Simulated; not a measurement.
Task: All-electron atom: Db I in [Rn] 5f14 6d3 7s2. Calculated with a radial shooting solver on a logarithmic mesh with Libxc functionals: scalar-relativistic Kohn-Sham, BLYP, spin-polarised, spherical densities, point nucleus; open shells are filled with parallel spins first (spin-orbit coupling, left out, can overturn this in heavy ions). Some entries of the table are withheld. Estimate them.

orbital  occ.  eigenvalue (hartree)  <1/r> (bohr^-1)
1s down     1             -5967.682            162.0
1s up       1             -5967.682            162.0
2s up       1             -1177.795            38.15
2s down     1             -1177.793            38.15
2p up       3             -918.7744            28.72
2p down     3             -918.7728            28.72
3s up       1             -309.4446            13.77
3s down     1             -309.4442            13.77
3p up       3             -239.7122            11.20
3p down     3             -239.7118            11.20
3d up       5             -192.2901            10.19
3d down     5             -192.2891            10.19
4s up       1             -84.83664            6.025
4s down     1             -84.83534            6.024
4p up       3             -62.25179            5.038
4p down     3             -62.25063            5.038
4d up       5             -44.18022            4.531
4d down     5             -44.17881            4.531
4f up       7             -26.50642            4.186
4f down     7             -26.50513            4.186
5s up       1             -20.33299            2.817
5s down     1             -20.32982            2.817
5p up       3             -12.98644            2.346
5p down     3             -12.98380            2.346
5d up       5              -6.63647            1.983
5d down     5              -6.63391            1.983
6s up       1              -3.09178            1.210
6s down     1              -3.07476            1.215
6p up       3              -1.35519           0.9141
6p down     3              -1.32063           0.9207
5f up       7              -0.84525            1.461
5f down     7              -0.83595            1.467
7s up       1              -0.24470              (1)
7s down     1              -0.20646              (2)
6d up       3              -0.11696              (3)
6d down     0              -0.07325              (4)

Result: 
(1) 7s up <1/r> (bohr^-1): 0.4085
(2) 7s down <1/r> (bohr^-1): 0.3940
(3) 6d up <1/r> (bohr^-1): 0.5167
(4) 6d down <1/r> (bohr^-1): 0.4974

Cost: the run behind this took 0.7 s of wall time on one thread (processor not recorded).
